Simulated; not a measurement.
Consider the redistribution: `[CH3][Al]([CH3])[OH]` + `[F][Al]([SH])[Br]` → `[CH3][Al]([OH])[F]` + `[CH3][Al]([SH])[Br]`.

Calculated with an electronic-structure code (gas phase, PBE0-D4/def2-TZVP geometries, no zero-point term in ΔE). CBS: MP2 limit from def2 TZ/QZ plus the TZ coupled-cluster correction, frozen cores. DFT in def2-TZVPP. For Br outer-core shells are correlated without core-valence functions, which leaves a few kJ/mol of doubt a bond. Scalar relativity is left out up to krypton. Each species was taken in one conformer, which may not be the lowest.

`[CH3][Al]([CH3])[OH]`:

```xyz
11

C     1.617   -0.404    0.805
Al   -0.229   -0.282    0.204
C    -0.854    0.965   -1.164
O    -1.329   -1.339    0.964
H     2.008    0.575    1.100
H     2.269   -0.768    0.004
H     1.724   -1.082    1.655
H    -1.187    1.903   -0.705
H    -1.700    0.575   -1.737
H    -0.060    1.225   -1.871
H    -2.258   -1.369    0.744
```

`[F][Al]([SH])[Br]`:

Cartesian coordinates in Å:
```
F 2.060 -0.383 -0.638
Al 0.472 -0.108 -0.343
S -0.143 0.195 1.701
Br -0.961 -0.061 -2.056
H -1.428 0.357 1.336
```

`[CH3][Al]([OH])[F]`:

Cartesian coordinates in Å:
```
C -0.853 0.864 -0.387
Al 0.458 -0.521 -0.091
O 1.022 -0.853 1.467
F 1.061 -1.412 -1.346
H -0.463 1.837 -0.078
H -1.752 0.680 0.208
H -1.144 0.931 -1.437
H 1.671 -1.526 1.665
```

`[CH3][Al]([SH])[Br]`:

Cartesian coordinates in Å:
```
C -0.657 -0.753 -0.632
Al 0.182 0.817 0.129
S 1.682 0.789 1.704
Br -0.364 2.883 -0.601
H -1.742 -0.704 -0.499
H -0.468 -0.799 -1.708
H -0.297 -1.680 -0.181
H 1.665 -0.554 1.788
```

| level | ΔE (kJ/mol) |
| --- | --- |
| BHLYP-D4 | -24.4 |
| B2PLYP | -23.4 |
| PBE | -22.8 |
| CCSD(T)/def2-TZVPP | -23.2 |

**Question.** What does CCSD(T)/CBS give? (Estimate.)

**Answer.** Computed: -22.9 kJ/mol. The listed levels differ from it by -1.5, -0.5, 0.1, -0.3 kJ/mol.

Largest T1 diagnostic among the species: 0.012.

Leaving LDA and LC-ωPBE aside and taking each functional with its dispersion term where it has one, the values, not all of them listed here, spread over 3.2 kJ/mol, from BHLYP-D4 to B97M-V.

CCSD(T)/CBS has its own doubt, a few kJ/mol and more with outer-core shells, so smaller differences from it don't rank the levels.

Wall-clock times of runs on species here (5 to 11 atoms): PBE0-D4/def2-TZVPP single point (4 runs), 1.6 to 30 s each on 2 to 4 threads; BHLYP-D4/def2-TZVPP single point (4 runs), 1.6 to 72 s each on 2 to 4 threads; B97M-V/def2-TZVPP single point (4 runs), 3.3 to 29 s each on 2 to 4 threads; PBE0-D4/def2-TZVP vibrational analysis (3 runs), 60 s to 4.7 min each on 2 to 4 threads; CCSD(T)/def2-TZVPP single point (4 runs), 26 s to 3.5 min each on 2 to 4 threads, plus one NVIDIA H100 GPU for one of the runs; PBE0-D4/def2-TZVP relaxation (4 runs), 15 s to 6.1 min each on 2 to 4 threads. The processor wasn't recorded. Some GPUs were shared, and the program was a development build.
